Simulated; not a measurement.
`BC(C)[SeH]` + `C/C(F)=C\O` → `B/C=C(/C)F` + `CC(O)[SeH]`  (formal exchange of groups at a B–C bond)

Computed with an electronic-structure code on PBE0-D4/def2-TZVP structures; ΔE is electronic, products minus reactants. CCSD(T)/CBS adds triple-zeta CCSD(T) − MP2 to the extrapolated MP2 energy (def2 sets, frozen cores). Double bonds are as drawn, so ΔE can hold a change between cis and trans. DFT in def2-TZVPP. B3LYP here is the variant with VWN-RPA as its local correlation; programs differ in this. For Se outer-core shells are correlated without core-valence functions, which leaves a few kJ/mol of doubt a bond. Scalar relativity is left out up to krypton. One conformer a species, not always the lowest.

```tsv
level	ΔE (kJ/mol)	difference from CCSD(T)/CBS
PBE-D4	-41.9	0.8
B3LYP-D4	-44.0	-1.3
PBE	-42.6	0.1
r2SCAN	-47.5	-4.8
CCSD(T)/def2-TZVPP	-42.8	-0.1
HF/def2-QZVPP	-47.8	-5.1
MP2/def2-QZVPP	-45.5	-2.8
SCS-MP2/def2-QZVPP	-44.2	-1.5
HF/CBS(def2)	-47.8	-5.1
CCSD/CBS(def2)	-41.8	0.9
CCSD(T)/CBS	-42.7	0
```

Largest T1 diagnostic among the species: 0.012.

CCSD(T)/CBS has its own doubt, a few kJ/mol and more with outer-core shells, so smaller differences from it don't rank the levels.

Wall times of runs on species here (10 to 11 atoms): PBE-D4/def2-TZVPP single point (4 runs), 1.6 to 3.4 s each; PBE0-D4/def2-TZVP vibrational analysis, 3.1 min. They ran on 4 threads of Arm Neoverse N1 or Arm Neoverse V2. The hosts were shared, so the times are rough. The program was a development build.
